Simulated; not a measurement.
Reactions of C2H8N2OSi2 (`N[SiH2]C#C[SiH](N)O`).

Calculated with an electronic-structure code (gas phase, PBE0-D4/def2-TZVP geometries, no zero-point term in ΔE). CCSD(T)/CBS is the MP2 limit (def2-TZVPP, def2-QZVPP) plus CCSD(T) − MP2 in def2-TZVPP, frozen cores. This one scheme is used for every species. For Ge outer-core shells are correlated without core-valence functions, which leaves a few kJ/mol of doubt a bond. Scalar relativity is left out up to krypton. One conformer a species, not always the lowest.

(1) Order these by ΔE at CCSD(T)/CBS, lowest first. (An estimate is asked.)
A. `N[SiH2]C#C[SiH](N)O` + `C=N` → `C=N[SiH](N)O` + `C#C[SiH2]N`
B. `N[SiH2]C#C[SiH](N)O` + `N[SiH](F)S` → `N[Si@H](F)S[Si@@H](N)O` + `C#C[SiH2]N`
C. `N[SiH2]C#C[SiH](N)O` + H₂O → `N[SiH](O)O` + `C#C[SiH2]N`
D. `N[SiH2]C#C[SiH](N)O` + `[NH2][GeH3]` → `[NH2][GeH2][SiH](N)O` + `C#C[SiH2]N`

Largest T1 diagnostic: 0.012, for `C=N[SiH](N)O`.

Answers

(1) C (-68.8 kJ/mol), B (-36.9 kJ/mol), A (-6.7 kJ/mol), D (+39.2 kJ/mol).

Wall times of runs on species here: PBE0-D4/def2-TZVP vibrational analysis (6 runs), 0.8 s to 2.8 min each. They ran on 2 threads of various AMD EPYC, Arm Neoverse and Intel Xeon processors (where recorded). Some shared hosts; development build.
